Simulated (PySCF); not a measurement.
**A computed series [MCl3(NH3)]−**

Computed with PySCF 2.14.0, PBE0, def2-SVP on the ligands, density fitting, scalar-relativistic core potentials, no spin-orbit coupling, vacuum. Each member is relaxed from one template within its symmetry. Distances are means of the shortest metal–ligand contacts, charges and spins Mulliken's; removal energies are rigid, with the ligand's formal charge and no counterpoise, so too large; for an anion taken off a cation in vacuum most of it is the attraction of opposite charges, and multiply charged cations can part far more cheaply with an electron moved from ligand to metal. lcecp potentials hold a fixed number of 4f electrons in the core, out of states, spins and gaps.

| metal | basis on the metal | point group | M–Cl (Å) | M–NH3 (Å) | charge on M (e) | removal of one Cl (eV) | strongest infrared band, degenerate modes summed (cm⁻¹) | unstable modes (below −25 cm⁻¹) |
| --- | --- | --- | --- | --- | --- | --- | --- | --- |
| Hg | def2-SVP with ECP60 | C3 | 2.483 | 2.551 | 0.43 | 3.29 | – | 2 |

Task: Order these by the M–Cl distance, lowest first.
A. Gd, lcecp-0-SVP with ECP54
B. Ce, lcecp-0-SVP with ECP48
C. Sm, lcecp-0-SVP with ECP52
D. Ra, CRENBL with ECP78
E. Tm, lcecp-0-SVP with ECP59

Result: E (2.677), A (2.728), C (2.755), B (2.816), D (2.955).

Task: What else do they give?

Result: 
```json
{"metal": "Ce", "basis on the metal": "lcecp-0-SVP with ECP48", "point group": "C3v", "M–Cl (Å)": "2.816", "M–NH3 (Å)": "2.787", "charge on M (e)": "0.45", "removal of one Cl (eV)": "3.59", "strongest infrared band, degenerate modes summed (cm⁻¹)": "1073", "unstable modes (below −25 cm⁻¹)": "0"}
{"metal": "Sm", "basis on the metal": "lcecp-0-SVP with ECP52", "point group": "C3v", "M–Cl (Å)": "2.755", "M–NH3 (Å)": "2.705", "charge on M (e)": "0.41", "removal of one Cl (eV)": "3.67", "strongest infrared band, degenerate modes summed (cm⁻¹)": "1070", "unstable modes (below −25 cm⁻¹)": "0"}
{"metal": "Gd", "basis on the metal": "lcecp-0-SVP with ECP54", "point group": "C3v", "M–Cl (Å)": "2.728", "M–NH3 (Å)": "2.670", "charge on M (e)": "0.40", "removal of one Cl (eV)": "3.71", "strongest infrared band, degenerate modes summed (cm⁻¹)": "1075", "unstable modes (below −25 cm⁻¹)": "0"}
{"metal": "Tm", "basis on the metal": "lcecp-0-SVP with ECP59", "point group": "C3v", "M–Cl (Å)": "2.677", "M–NH3 (Å)": "2.599", "charge on M (e)": "0.36", "removal of one Cl (eV)": "3.78", "strongest infrared band, degenerate modes summed (cm⁻¹)": "1070", "unstable modes (below −25 cm⁻¹)": "0"}
{"metal": "Ra", "basis on the metal": "CRENBL with ECP78", "point group": "C3v", "M–Cl (Å)": "2.955", "M–NH3 (Å)": "2.946", "charge on M (e)": "0.65", "removal of one Cl (eV)": "3.51", "strongest infrared band, degenerate modes summed (cm⁻¹)": "1094", "unstable modes (below −25 cm⁻¹)": "0"}
```

From Ce to Tm the M–Cl distance shrinks by 0.14 Å, the lanthanide contraction, and the energy to remove one Cl rises by 0.19 eV.

Members with unstable modes aren't minima as they stand: saddle points kept by symmetry or, where the modes are soft, flat surfaces and noise. Moved off a saddle point of the template and relaxed again: Hg. One start shape was tried for each, so a minimum needn't be the lowest isomer. Oxidation states forced by the potential, rare, strongly oxidising or of another configuration in reality: [CeCl3(NH3)]−, [GdCl3(NH3)]−.

Cost: 24 timed runs behind this (inputs of 8 atoms) needed 1.4 s to 1.8 min of wall time each (median 44 s), on 2 threads of Arm Neoverse V1 or Arm Neoverse V2. The hosts were shared with other jobs.
